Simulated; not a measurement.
Results of a calculation; reference values are marked as such.
Bk I, configuration [Rn] 5f7 6d2 7s2 (not the ground configuration).

Level of theory: scalar-relativistic Kohn-Sham, PBE, spin-unpolarised, spherical densities, point nucleus (a radial shooting solver on a logarithmic mesh with Libxc functionals).

Energy parts (eV):
total: -872860.37
kinetic: 1054379.49
electron-nucleus: -2234440.57
Hartree: 321339.56
exchange-correlation: -14138.85

Orbitals (lengths in bohr, moments of r in powers of bohr; r(max) is where P^2 peaks):
[
 {"orbital": "1s", "occ.": "2", "eigenvalue (eV)": "-132382.1", "r(max)": "0.007334", "<1/r>": "136.2", "<r>": "0.01257", "<r^4>": "1.460e-07"},
 {"orbital": "2s", "occ.": "2", "eigenvalue (eV)": "-25273.78", "r(max)": "0.04435", "<1/r>": "32.08", "<r>": "0.05275", "<r^4>": "0.00001947"},
 {"orbital": "2p", "occ.": "6", "eigenvalue (eV)": "-20549.34", "r(max)": "0.03857", "<1/r>": "25.86", "<r>": "0.05000", "<r^4>": "0.00001887"},
 {"orbital": "3s", "occ.": "2", "eigenvalue (eV)": "-6495.984", "r(max)": "0.1260", "<1/r>": "11.75", "<r>": "0.1363", "<r^4>": "0.0006856"},
 {"orbital": "3p", "occ.": "6", "eigenvalue (eV)": "-5202.254", "r(max)": "0.1303", "<1/r>": "10.02", "<r>": "0.1419", "<r^4>": "0.0008570"},
 {"orbital": "3d", "occ.": "10", "eigenvalue (eV)": "-4178.620", "r(max)": "0.1068", "<1/r>": "9.236", "<r>": "0.1295", "<r^4>": "0.0006667"},
 {"orbital": "4s", "occ.": "2", "eigenvalue (eV)": "-1713.106", "r(max)": "0.2799", "<1/r>": "5.141", "<r>": "0.2935", "<r^4>": "0.01348"},
 {"orbital": "4p", "occ.": "6", "eigenvalue (eV)": "-1291.908", "r(max)": "0.3021", "<1/r>": "4.448", "<r>": "0.3188", "<r^4>": "0.01932"},
 {"orbital": "4d", "occ.": "10", "eigenvalue (eV)": "-902.3577", "r(max)": "0.3047", "<1/r>": "4.016", "<r>": "0.3298", "<r^4>": "0.02388"},
 {"orbital": "4f", "occ.": "14", "eigenvalue (eV)": "-501.0281", "r(max)": "0.2619", "<1/r>": "3.678", "<r>": "0.3214", "<r^4>": "0.02524"},
 {"orbital": "5s", "occ.": "2", "eigenvalue (eV)": "-396.5005", "r(max)": "0.5736", "<1/r>": "2.360", "<r>": "0.6002", "<r^4>": "0.2260"},
 {"orbital": "5p", "occ.": "6", "eigenvalue (eV)": "-262.9097", "r(max)": "0.6405", "<1/r>": "2.017", "<r>": "0.6785", "<r^4>": "0.3787"},
 {"orbital": "5d", "occ.": "10", "eigenvalue (eV)": "-131.4675", "r(max)": "0.7161", "<1/r>": "1.693", "<r>": "0.7851", "<r^4>": "0.7322"},
 {"orbital": "5f", "occ.": "7", "eigenvalue (eV)": "-11.5507", "r(max)": "0.8815", "<1/r>": "1.163", "<r>": "1.140", "<r^4>": "5.176"},
 {"orbital": "6s", "occ.": "2", "eigenvalue (eV)": "-61.4702", "r(max)": "1.198", "<1/r>": "1.019", "<r>": "1.302", "<r^4>": "5.136"},
 {"orbital": "6p", "occ.": "6", "eigenvalue (eV)": "-29.0361", "r(max)": "1.439", "<1/r>": "0.7990", "<r>": "1.622", "<r^4>": "13.19"},
 {"orbital": "6d", "occ.": "2", "eigenvalue (eV)": "-2.7935", "r(max)": "2.100", "<1/r>": "0.4557", "<r>": "2.871", "<r^4>": "203.8"},
 {"orbital": "7s", "occ.": "2", "eigenvalue (eV)": "-5.0416", "r(max)": "3.082", "<1/r>": "0.3460", "<r>": "3.622", "<r^4>": "348.1"}
]

The highest occupied level is 6d at -2.794 eV. Summed over all electrons, <r^2> = 97.36 bohr^2, which gives a Langevin (diamagnetic) susceptibility term of -77.1 x 10^-6 cm^3/mol. The density falls to 0.001 e/bohr^3 at r = 5.16 bohr.

Timing: the calculation behind this took 0.16 s of wall time on one thread (processor not recorded).
